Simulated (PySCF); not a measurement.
# Two-component Hartree-Fock for Cm⁸³⁺ (curium, charge +83)

Start: [Ne] 3s2 3p1; 3p3/2 filled at m_j = +3/2. Calculated with PySCF 2.14 in an uncontracted even-tempered set (17 s from 36 bohr⁻², ratio 2.4; 15 p from 46 bohr⁻², ratio 2.4; 4 d from 150 bohr⁻², ratio 2.6; 4 f from 220 bohr⁻², ratio 2.6): generalised Hartree-Fock with the X2C-1e Hamiltonian and a Gaussian nucleus; one run each with spin-orbit coupling (SO) screened by Boettger's factors, then bare. This is a chosen level, not necessarily the ground level.

```
spinor shell  electrons  ε, screened SO (eV)  ε, bare SO (eV)  weight of nominal j (bare SO)  rms radius, bare SO (bohr)
       1s1/2          2            -137434.3        -137430.6                          1.000                      0.0143
       2s1/2          2             -32693.4         -32692.5                          1.000                      0.0572
       2p1/2          2             -31913.4         -32019.7                          1.000                      0.0475
       3s1/2          2             -13208.9         -13208.8                          1.000                       0.139
       3p3/2          1             -11640.8         -11634.0                          1.000                       0.146
```

Where does 2p3/2 lie, and what is the 2p spin-orbit splitting (bare SO)?

At -27041.8 eV, 4977.9 eV above 2p1/2.

| quantity | screened SO | bare SO |
| --- | --- | --- |
| E (hartree) | -21492.08417 | -21496.27546 |
| M_J | 3/2 | 3/2 |
| ⟨J²⟩ | 3.750 | 3.750 |
| ⟨L²⟩ | 2.109 | 2.115 |
| ⟨S²⟩ | 0.859 | 0.865 |

Each row is a mean over spinors that exchange with the open shell spreads, by up to 39.487 eV (3s1/2).

Breit and QED terms are absent; they matter most for the inner s and p1/2 levels.

Densities and radii are taken from the X2C orbitals without a picture-change correction, which distorts them close to the nucleus.
